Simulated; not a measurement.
`B[CH](C)[ZnH]` + `CB[SiH2]S` → `C[BH][ZnH]` + `BC(C)[SiH2]S`  (redistribution)

Program: an electronic-structure code. Geometries: PBE0-D4/def2-TZVP. ΔE: electronic, gas phase. CCSD(T)/CBS is the MP2 limit (def2-TZVPP, def2-QZVPP) plus CCSD(T) − MP2 in def2-TZVPP, frozen cores. DFT in def2-TZVPP. Scalar relativity is left out up to krypton. Each species was taken in one conformer, which may not be the lowest.

`B[CH](C)[ZnH]`:

Z-matrix (Å, degrees):
```
B
Zn 1 2.357
C 1 1.486 2 60.0
H 1 1.207 2 95.3 3 -121.7
H 1 1.204 2 108.8 3 115.6
H 2 1.543 1 153.0 3 179.4
C 3 1.514 1 125.3 2 108.8
H 3 1.097 1 118.0 2 -93.1
H 7 1.092 3 111.2 1 -20.9
H 7 1.095 3 114.1 1 -143.6
H 7 1.095 3 109.7 1 97.4
```

`CB[SiH2]S`:

```xyz
11

C     0.348   -0.448   -1.714
B    -0.779   -0.276   -0.668
Si   -0.482    0.332    1.231
S     1.611    0.736    1.502
H     0.029   -0.332   -2.752
H     0.622   -1.514   -1.607
H     1.264    0.116   -1.532
H    -1.904   -0.576   -0.963
H    -0.937   -0.705    2.202
H    -1.286    1.559    1.510
H     1.515    1.109    2.789
```

`C[BH][ZnH]`:

```xyz
8

C     0.087   -0.148   -1.184
B     0.470   -0.255    0.320
Zn   -0.535    0.666    1.901
H    -0.550    0.686   -1.482
H     0.929   -0.243   -1.877
H    -0.512   -1.065   -1.337
H     1.388   -0.996    0.569
H    -1.278    1.354    3.091
```

`BC(C)[SiH2]S`:

```xyz
14

B     0.103   -0.166    1.681
C    -0.537   -0.088    0.294
C    -1.025   -1.366   -0.381
Si    1.023    0.606   -0.576
S     1.023    2.732   -0.744
H     0.268    0.827    2.330
H     0.537   -1.207    2.090
H    -1.241    0.746    0.190
H    -0.284   -2.164   -0.297
H    -1.939   -1.726    0.099
H    -1.242   -1.227   -1.443
H     1.115   -0.056   -1.903
H     2.266    0.312    0.188
H    -0.068    2.778   -1.529
```

Q: Is it downhill or uphill in electronic energy at CCSD(T)/CBS, and by how much? (Estimate.)

A: Computed: Uphill: ΔE = +32.5 kJ/mol.

Q: What do these levels give: PBE-D4, PBE0-D4, PBE, r2SCAN, PBE0, HF/def2-TZVPP, MP2/def2-TZVPP, SCS-MP2/def2-TZVPP, MP2/def2-QZVPP, HF/CBS(def2), MP2/CBS(def2), CCSD/CBS(def2)? (An estimate is asked.)

A: The calculation gave: PBE-D4 36.3, PBE0-D4 34.2, PBE 37.6, r2SCAN 36.1, PBE0 35.4, HF/def2-TZVPP 24.5, MP2/def2-TZVPP 33.1, SCS-MP2/def2-TZVPP 31.5, MP2/def2-QZVPP 32.1, HF/CBS(def2) 24.7, MP2/CBS(def2) 31.3, CCSD/CBS(def2) 30.3 kJ/mol.

Largest T1 diagnostic among the species: 0.014.

In def2-TZVPP, CCSD(T) changes the Hartree–Fock value by +9.8 kJ/mol (the triples alone add +2.2 kJ/mol) and MP2 by +8.6 kJ/mol.

Wall-clock times of runs on species here (8 to 14 atoms): PBE-D4/def2-TZVPP single point (4 runs), 2.4 to 3 s each; PBE0-D4/def2-TZVPP single point (4 runs), 2.8 to 3.6 s each; MP2/def2-QZVPP single point (2 runs), 25 to 27 s each; PBE0-D4/def2-TZVP relaxation (4 runs), 29 to 40 s each; PBE0-D4/def2-TZVP vibrational analysis (3 runs), 1.7 to 2.7 min each; CCSD(T)/def2-TZVPP single point (2 runs), 3 to 6 min each. They ran on 2 to 4 threads of Arm Neoverse V1 or Arm Neoverse V2 (where recorded). Some hosts were shared, so the times are rough. The program was a development build.
